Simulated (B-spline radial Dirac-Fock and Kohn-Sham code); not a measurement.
Level of theory: a relativistic independent-particle model: LDA orbitals of the hole state, radiative multipoles to third order, Auger rates from the Coulomb interaction with a continuum orbital, Dirac-Fock energies; a radial atomic solver. Free neutral atoms.

Q: Order these holes by fluorescence yield, smallest first.
A. K L3 (2p3/2)
B. Th M4 (3d3/2)
C. Ho M5 (3d5/2)
D. Bh M4 (3d3/2)
E. At M5 (3d5/2)

A: A (0.000186), C (0.0106), E (0.0330), B (0.0438), D (0.0844).

Values without a named source are computed, but for edge energies of neutral atoms, which are taken from tables.
